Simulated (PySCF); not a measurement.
Level of theory: PBE-D3(BJ)/def2-TZVP // BP86-D3(BJ)/def2-SVP (PySCF 2.14.0). Isolated molecules, 0 K electronic values unless said otherwise. One relaxed conformer stands for a flexible species; it need not be the lowest. 

Reference species: [Zr(formamidinato)(Cl)3] (neutral, multiplicity 1).

```
Quantity                                                         Value
------------------------------------------------------------  --------
HOMO                                                          -6.58 eV
mean distance from the central atom to its bonded neighbours   2.370 Å
```

Changed species: [Zr(formamidinato)(NH2)3] (X = NH2; the reference has X = Cl).

Predict the effect on the HOMO and mean distance from the central atom to its bonded neighbours.

the HOMO rises by 1.48 eV, to -5.10 eV; the mean distance from the central atom to its bonded neighbours decreases by 0.112 Å, to 2.258 Å.
